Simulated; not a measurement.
Reactions of BClH$_{5}$NSi (`NB[SiH2]Cl`).

Isolated molecules relaxed with PBE0-D4/def2-TZVP; ΔE leaves out vibrations. CBS: MP2 limit from def2 TZ/QZ plus the TZ coupled-cluster correction, frozen cores. This one scheme is used for every species. Functionals use def2-TZVPP. For Ge outer-core shells are correlated without core-valence functions, which leaves a few kJ/mol of doubt a bond. Scalar relativity is left out up to krypton. One conformer a species, not always the lowest.

```
                                                                        reaction  PBE-D4 (kJ/mol)  PBE0-D4 (kJ/mol)  CCSD(T)/CBS(def2) (kJ/mol)
                                 `NB[SiH2]Cl` + `N=C=O` → `O=C=N[SiH2]Cl` + `BN`              -91               -99                        -110
`NB[SiH2]Cl` + `[CH3][AlH][CH2][SiH2]F` → `[CH3][AlH][BH]N` + `F[SiH2]C[SiH2]Cl`               32                31                          29
                                     `NB[SiH2]Cl` + `CBN` → `CBNBN` + `[SiH3]Cl`              -76               -82                         -90
                                     `NB[SiH2]Cl` + `C=N` → `N=CBN` + `[SiH3]Cl`              -12               -13                         -18
                            `NB[SiH2]Cl` + `BC1C=N1` → `B[SiH](Cl)BN` + `C1=NC1`               28                26                          32
                        `NB[SiH2]Cl` + `[OH][GeH3]` → `Cl[SiH2][O][GeH3]` + `BN`             -116              -124                        -139
                                   `NB[SiH2]Cl` + `FCF` → `NBC(F)F` + `[SiH3]Cl`               -4                -5                         -10
                           `NB[SiH2]Cl` + `COC(=N)O` → `CO[SiH2]Cl` + `N=C(O)BN`             -131              -133                        -156
                           `NB[SiH2]Cl` + `NC[SiH3]` → `[SiH3]CN[SiH2]Cl` + `BN`              -70               -74                         -83
                           `NB[SiH2]Cl` + `N[SiH2]F` → `F[SiH2]N[SiH2]Cl` + `BN`              -67               -72                         -83
```

Largest T1 diagnostic: 0.018, for `N=C=O`.

Wall times of runs on species here (4 to 13 atoms): PBE-D4/def2-TZVPP single point (26 runs), 0.4 to 5.5 s each on 2 to 4 threads; PBE0-D4/def2-TZVPP single point (26 runs), 0.4 to 7.5 s each on 2 to 4 threads; PBE0-D4/def2-TZVP relaxation (26 runs), 2.2 s to 5.7 min each on 2 to 4 threads; CCSD(T)/def2-TZVPP single point (26 runs), 2.1 s to 11 min each on 2 to 4 threads, plus one NVIDIA H100 GPU for 2 of the runs; PBE0-D4/def2-TZVP vibrational analysis (24 runs), 7 s to 7.6 min each on 2 to 4 threads. They ran on various Arm Neoverse and Intel Xeon processors (where recorded). Some hosts and some GPUs were shared with other jobs. The program was a development build.
